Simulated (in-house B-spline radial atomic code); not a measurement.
**RPA and G0W0 on B3LYP (VWN-RPA): Cn7+**

Configuration [Rn] 5f14 6d5, highest spin, mean-field start B3LYP (VWN-RPA). Computed with an all-electron radial atomic-structure program (B-spline basis): all electrons, scalar-relativistic (spin-free one-electron X2C), finite nucleus, each spin shell either full or empty, empty states to l = 9 with an (l + 1/2)⁻⁴ tail; G0W0 by contour deformation at full frequency.

The configuration is carried over from the isoelectronic series.

Without the two-electron picture change, the correlation of inner shells comes somewhat too large for so heavy an element.

Command:
```bash
python run_gw.py task.json out
```
Settings (radii: box in bohr, nucleus in fm):
```
Z                        112
electrons                105
configuration            [Rn] 5f14 6d5
hamiltonian              x2c
method                   b3lyp
lmax                     9
rms_radius               6.07159
spin_polarised           True
box_radius               8.41
intervals                65
```

Time taken, with all properties: 22 s on 1 thread of Arm Neoverse N1, with other jobs on the host.

Energies (hartree):

```json
{"term": "mean-field total", "value": "-47013.30275"}
{"term": "Hartree-Fock functional on these orbitals", "value": "-46998.37507"}
{"term": "direct second order", "value": "-11.522"}
{"term": "second-order exchange", "value": "2.7868"}
{"term": "SOSEX correction", "value": "2.6636"}
```

(1) What is the RPA correlation energy, and what remains with SOSEX?

Quasi-particle levels (eV):

```
  level  occupied  mean field  Σx - vxc     Σc  QP weight     G0W0
  6d up       yes      -97.86     -6.07      ?          ?        ?
6p down       yes     -156.18     -7.38  -0.51      0.937  -164.06
5f down       yes     -170.73    -12.51   2.56      0.942  -180.67
6d down        no      -90.81      8.37  -3.29      0.953   -85.72
```

G0W0 = mean field + (Σx - vxc) + Σc, with Σc (partial-wave tail included) taken at the quasi-particle energy. Only the outer levels were computed. Levels of low weight are left out.

(2) Where does G0W0 put 6d up?

Results:

(1) RPA gives -10.308 hartree (-2.67 eV per electron); RPA + SOSEX gives -7.6444, and the second-order doubles -8.7353 hartree (no singles). RPA lacks exchange-type terms and so overcorrelates at short range.

(2) At -104.56 eV, with Σc = -0.63 eV and a quasi-particle weight of 0.949.
